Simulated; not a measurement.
The mendelevium ion Md79+, configuration [Ar] 3d4 (the NIST ground configuration). Method: Dirac Kohn-Sham, exchange-only PBE, spin-unpolarised, spherical densities, finite nucleus; open shells fill j = l - 1/2 first; Fermi nuclear charge, rms radius 5.89 fm (estimated from 0.836 A^(1/3) + 0.57 fm); computed with a radial shooting solver on a logarithmic mesh with Libxc functionals.

Unscreened Slater integrals over Kohn-Sham orbitals (eV). Large and small components are both included. Empty in this configuration: 3d5/2.

| integral | value |
|---|---|
| F0(3d3/2,3d3/2) | 219.63 |
| F2(3d3/2,3d3/2) | 112.00 |
| F0(3d3/2,3p3/2) | 198.12 |
| F2(3d3/2,3p3/2) | 91.612 |
| G1(3d3/2,3p3/2) | 91.055 |
| G3(3d3/2,3p3/2) | 61.723 |
| F0(3d3/2,3p1/2) | 215.33 |
| G1(3d3/2,3p1/2) | 119.19 |
| F0(3d3/2,3s1/2) | 206.68 |
| G2(3d3/2,3s1/2) | 82.941 |
| F0(3d3/2,3d5/2) | 214.55 |
| F2(3d3/2,3d5/2) | 110.19 |
| G2(3d3/2,3d5/2) | 105.83 |
| G4(3d3/2,3d5/2) | 68.493 |
| F0(3p3/2,3p3/2) | 185.89 |
| F2(3p3/2,3p3/2) | 91.364 |
| F0(3p3/2,3p1/2) | 198.74 |
| G2(3p3/2,3p1/2) | 88.115 |
| F0(3p3/2,3s1/2) | 192.18 |
| G1(3p3/2,3s1/2) | 121.87 |
| F0(3p3/2,3d5/2) | 194.47 |
| F2(3p3/2,3d5/2) | 92.308 |
| G1(3p3/2,3d5/2) | 94.770 |
| G3(3p3/2,3d5/2) | 64.313 |
| F0(3p1/2,3p1/2) | 216.33 |
| F0(3p1/2,3s1/2) | 207.08 |
| G1(3p1/2,3s1/2) | 124.29 |
| F0(3p1/2,3d5/2) | 210.52 |
| G3(3p1/2,3d5/2) | 75.841 |
| F0(3s1/2,3s1/2) | 199.91 |
| F0(3s1/2,3d5/2) | 202.59 |
| G2(3s1/2,3d5/2) | 84.717 |
| F0(3d5/2,3d5/2) | 209.95 |
| F2(3d5/2,3d5/2) | 108.94 |
| F4(3d5/2,3d5/2) | 70.577 |

Timing: the calculation behind this took 0.09 s of wall time on one thread (processor not recorded).
